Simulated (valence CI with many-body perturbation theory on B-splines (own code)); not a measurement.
## Level structure of Pa LIII

Calculated by valence CI with perturbative core correlation (CI+MBPT): three valence electrons over a frozen Dirac-Fock core [Kr], a basis of 7 s, 7 p, 8 d, 6 f, 4 g, 1 h functions for each j, with the one-electron correlation potential Σ1 (screened to all orders), the two-electron term Σ2, the three-electron term Σ3, Breit, model QED; selected single and double excitations, second order for the rest, scaled by the run's own slope (own B-spline code, finite nucleus).

The last digits are not significant, and no measured levels were compared; by estimate large intervals hold to a few tenths of a per cent, small ones and those within an open d or f shell to about a per cent. The list stops below the first excitations out of the core.

Levels 1 to 19 of 19, with energies above the lowest level, (4d3/2^3) J=3/2. "Leading %" is the weight of the configuration and term that name the level; weights of strongly mixed levels are sums over their largest components and can fall short. In the jj column 3d3/2^4 stands for four electrons in 3d with j = 3/2. Lifetimes count E1, E2, E3, M1 and M2 decay at the calculated energies, and are blank where another channel may lead or the interval is too uncertain; long ones can be off by a factor of two.

```tsv
No.	Configuration	Term	J	E (cm⁻¹)	Leading %	Second component	g	Lifetime	Leading jj
1	4d³	²D	3/2	0	41	41 % 4d³ ⁴F	0.746		4d3/2^3 (99 %)
2	4d³	⁴F	5/2	411690	80	18 % 4d³ ²D	1.059	645 ns	4d3/2^2 4d5/2 (100 %)
3	4d³	⁴P	3/2	434960	38	34 % 4d³ ⁴F	1.160	827 ns	4d3/2^2 4d5/2 (99 %)
4	4d³	²H	9/2	456460	49	41 % 4d³ ²G	1.028		4d3/2^2 4d5/2 (100 %)
5	4d³	²G	7/2	457310	50	27 % 4d³ ⁴F	1.033	454 μs	4d3/2^2 4d5/2 (99 %)
6	4d³	⁴P	1/2	458620	56	44 % 4d³ ²P	1.789	2.21 μs	4d3/2^2 4d5/2 (100 %)
7	4d³	²D	5/2	558180	49	26 % 4d³ ⁴P	1.214	8.41 μs	4d3/2^2 4d5/2 (98 %)
8	4d³	⁴F	7/2	860570	71	27 % 4d³ ²G	1.135	375 ns	4d3/2 4d5/2^2 (99 %)
9	4d³	⁴F	9/2	883210	49	40 % 4d³ ²H	1.131	636 ns	4d3/2 4d5/2^2 (99 %)
10	4d³	⁴P	3/2	900530	40	37 % 4d³ ²D	1.101	337 ns	4d3/2 4d5/2^2 (100 %)
11	4d³	²P	1/2	913620	56	44 % 4d³ ⁴P	1.534	502 ns	4d3/2 4d5/2^2 (100 %)
12	4d³	⁴P	5/2	915450	46	32 % 4d³ ²D	1.325	594 ns	4d3/2 4d5/2^2 (98 %)
13	4d³	²H	11/2	923410	100		1.084	1.65 μs	4d3/2 4d5/2^2 (100 %)
14	4d³	²F	5/2	957980	44	43 % 4d³ ²D	1.079	1.02 μs	4d3/2 4d5/2^2 (99 %)
15	4d³	²F	7/2	958080	75	23 % 4d³ ²G	1.080	1.29 μs	4d3/2 4d5/2^2 (99 %)
16	4d³	²D	3/2	1043600	83	12 % 4d³ ²P	0.858	730 ns	4d3/2 4d5/2^2 (98 %)
17	4d³	²G	9/2	1331700	48	41 % 4d³ ⁴F	1.173	328 ns	4d5/2^3 (99 %)
18	4d³	²P	3/2	1385500	45	38 % 4d³ ²D	1.163	316 ns	4d5/2^3 (99 %)
19	4d³	²D	5/2	1428200	58	21 % 4d³ ²F	1.174	277 ns	4d5/2^3 (98 %)
```

The ionisation energy to 4d² ³F2 of the next ion comes out as 3042.2 eV (NIST: 3040 ± 4 eV (theoretical)). All 19 levels together are meant to be complete up to 1445000 cm⁻¹.

Cost: the calculation behind this needed 29 s of wall time on one thread of Intel Xeon at 2.3 GHz. The host was shared with other jobs.
